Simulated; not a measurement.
`BC(B)O[SiH3]` + H₂O → `BO` + `BCO[SiH3]`  (formal hydrolysis of a B–C bond)

Program: an electronic-structure code. Geometries: PBE0-D4/def2-TZVP. ΔE: electronic, gas phase. CCSD(T)/CBS is the MP2 limit (def2-TZVPP, def2-QZVPP) plus CCSD(T) − MP2 in def2-TZVPP, frozen cores. This one scheme is used for every species. Functionals use def2-TZVPP. One conformer a species, not always the lowest.

| level | ΔE (kJ/mol) |
| --- | --- |
| ωB97X-V | -128.7 |
| B2PLYP | -135.6 |
| PBE | -125.7 |
| PBE0 | -126.6 |
| HF/def2-TZVPP | -148.1 |
| MP2/def2-TZVPP | -127.4 |
| CCSD(T)/def2-TZVPP | -128.4 |
| CCSD/CBS(def2) | -125.6 |

Problem. What does CCSD(T)/CBS give? (Best estimate.)

Solution. The program gave: -123.3 kJ/mol. The listed levels differ from it by -5.4, -12.3, -2.4, -3.3, -24.8, -4.1, -5.1, -2.3 kJ/mol.

Largest T1 diagnostic among the species: 0.014.

In def2-TZVPP, CCSD(T) changes the Hartree–Fock value by +19.6 kJ/mol (the triples alone add +2.3 kJ/mol) and MP2 changes it by +20.6 kJ/mol. The D4 term adds +8.0 kJ/mol with B3LYP and +4.4 kJ/mol with PBE0; it sums over pairs of atoms, weighted by their polarisabilities, and B3LYP, whose exchange is more repulsive, gets the larger term.

B3LYP here is the variant with VWN-RPA as its local correlation; programs differ in this.

CCSD(T)/CBS has its own doubt, a few kJ/mol and more with outer-core shells, so smaller differences from it don't rank the levels.

Wall times of runs on species here (3 to 13 atoms): PBE0-D4/def2-TZVPP single point (4 runs), 0.2 to 2.9 s each; CCSD(T)/def2-TZVPP single point (4 runs), 0.3 s to 3.7 min each. They ran on 2 to 4 threads of Arm Neoverse V2 or Intel Xeon Platinum 8488C (where recorded). Some hosts were shared, so the times are rough. The program was a development build.
